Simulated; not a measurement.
Q: The flerovium ion Fl12+ is in [Rn] 5f14 6d(3/2: 2, 5/2: 0). Calculated with a radial shooting solver on a logarithmic mesh with Libxc functionals: Dirac Kohn-Sham, BLYP, spin-unpolarised, spherical densities, finite nucleus; Fermi nuclear charge, rms radius of each element as measured or else 0.836 A^(1/3) + 0.57 fm. Sub-shells are occupied by j as written (lower j first in brackets). One electron is removed from 5f5/2, 6p3/2, 5f7/2, 6d3/2 in turn, with full relaxation. Which removal costs least, and what does each cost?

A: 6d3/2 196.63 eV; 6p3/2 252.97 eV; 5f7/2 294.07 eV; 5f5/2 301.85 eV. The 6d3/2 electron leaves first.

Cost: 5 timed runs behind this took 0.25 to 0.26 s of wall time each (median 0.25 s), on one thread (processor not recorded).
